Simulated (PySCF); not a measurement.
Compound: C₆H₄FNO₂.
SMILES with atom numbers: `[O:1]=[N+:2]([O-:3])[c:4]1[cH:5][cH:6][c:7]([F:8])[cH:9][cH:10]1`

NICS = −σ at a ghost point: NICS(0) at the centroid of the ring atoms, NICS(1) 1 Å to either side along the normal of their mean plane, zz for the tensor component along that normal. Level: GIAO HF/pcSseg-1 (PySCF, non-relativistic, gas phase) on the PBE0-D3(BJ)/def2-SVP geometry, one conformer.

Ring bond lengths (Å): C4–C5 1.392, C5–C6 1.389, C6–C7 1.393, C7–C9 1.393, C9–C10 1.389, C10–C4 1.392.

Problem. Give the NICS values of each ring in ppm.

Solution. 
| ring | type | NICS(0) | NICS(1), two faces | NICS(1)zz, two faces | rms pucker (Å) | centre to ring atoms, mean (Å) |
| --- | --- | --- | --- | --- | --- | --- |
| C4–C5–C6–C7–C9–C10 | 6-membered carbocycle; formal bonds all aromatic | -12.2 | -12.4 / -12.4 | -29.1 / -29.0 | 0.00 | 1.39 |

Problem. What do they say, and how far can they be read as aromaticity?

Solution. 
- C4–C5–C6–C7–C9–C10: mean NICS(1)zz -29.1 ppm, shielded, aromatic by this magnetic criterion (flat ring, no four-coordinate atom).

Problem. And the bond-length index? Use HOMA with the parameters of Krygowski (1993).

Solution. 
- C4–C5–C6–C7–C9–C10: HOMA 1.00 = 1 − EN − GEO, with mean bond length 1.391 Å, EN = α(Ropt − mean)² = 0.003 and GEO = α × variance = 0.001. The geometric and the magnetic index point the same way.

Problem. What field does 9.4 T along the ring normal induce along that normal at the first NICS(1) probe listed for ring C4–C5–C6–C7–C9–C10, 1 Å off the ring?

Solution. NICSzz × B0 = -29.1 ppm × 9.4 T = -274 μT, against the applied field.

Problem. Give the inner angles of the rings.

Solution. 
- C4–C5–C6–C7–C9–C10: C4 122.1°, C5 119.0°, C6 119.0°, C7 122.1°, C9 118.9°, C10 119.0°; sum 720.0° against 720° for a flat convex ring.

Problem. What are the shieldings of the ring atoms and their hydrogens in the same run (means over atoms taken as equivalent)?

Solution. 
```json
{"atoms": "C4", "environment": "aromatic carbon bearing nitrogen", "σ isotropic (ppm)": "43.9", "principal values of the symmetric part, first atom (ppm)": "-39.4, 47.1, 124.1"}
{"atoms": "C5 (×2)", "environment": "aromatic CH carbon", "σ isotropic (ppm)": "51.9", "principal values of the symmetric part, first atom (ppm)": "-49.9, 18.8, 186.8"}
{"atoms": "C6 (×2)", "environment": "aromatic CH carbon", "σ isotropic (ppm)": "71.3", "principal values of the symmetric part, first atom (ppm)": "-16.9, 54.1, 176.6"}
{"atoms": "C7", "environment": "aromatic C–F carbon", "σ isotropic (ppm)": "15.8", "principal values of the symmetric part, first atom (ppm)": "-102.2, 43.1, 106.6"}
{"atoms": "H on C5 (×2)", "environment": "aromatic hydrogen", "σ isotropic (ppm)": "22.53", "principal values of the symmetric part, first atom (ppm)": "18.1, 23.4, 26.1"}
{"atoms": "H on C6 (×2)", "environment": "aromatic hydrogen", "σ isotropic (ppm)": "24.25", "principal values of the symmetric part, first atom (ppm)": "19.8, 25.8, 27.2"}
```

Problem. How do the values depend on the level or the medium?

Solution. 
```csv
level,"NICS(0), C4–C5–C6–C7–C9–C10","mean NICS(1)zz, C4–C5–C6–C7–C9–C10"
"HF/pcSseg-1, gas",-12.2,-29.1
"PBE0/pcSseg-1, gas",-10.5,-26.3
```

The geometry is the same throughout.

The values belong to the conformer `[O:1]=[N+:2]([O-:3])[c:4]1[cH:5][cH:6][c:7]([F:8])[cH:9][cH:10]1`: O1–N2–C4–C5 180°.

Wall times with 14 atoms in the input: HF/pcSseg-1 NMR shielding, 13 s; PBE0/pcSseg-1 NMR shielding, 24 s. They ran on one thread of Arm Neoverse V1. This isn't a like-for-like benchmark. The machines were shared with other jobs.
